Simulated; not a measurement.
All-electron atom: neutral radon in [Hg] 6p4 7s2 (not the ground configuration). All-electron calculation, scalar-relativistic Kohn-Sham, r2SCAN, spin-unpolarised, spherical densities, finite nucleus; meta-GGA in the generalised Kohn-Sham scheme; Fermi nuclear charge, rms radius 5.6915 fm. Program: a radial shooting solver on a logarithmic mesh with Libxc functionals.

X-ray form factor f0, the Fourier transform of the density (f0(0) = 86):

sin(theta)/lambda (1/angstrom)  f0 (electrons)
0.05                                    84.110
0.1                                     80.301
0.15                                    76.316
0.2                                     72.289
0.25                                    68.292
0.3                                     64.480
0.4                                     57.624
0.5                                     51.702
0.6                                     46.598
0.8                                     38.488
1                                       32.340
1.25                                    26.272
1.5                                     21.620
2                                       16.053

Time and hardware: the calculation behind this took 0.15 s (wall time) on one thread of Arm Neoverse V2. The host was shared with other jobs, which can slow a run.
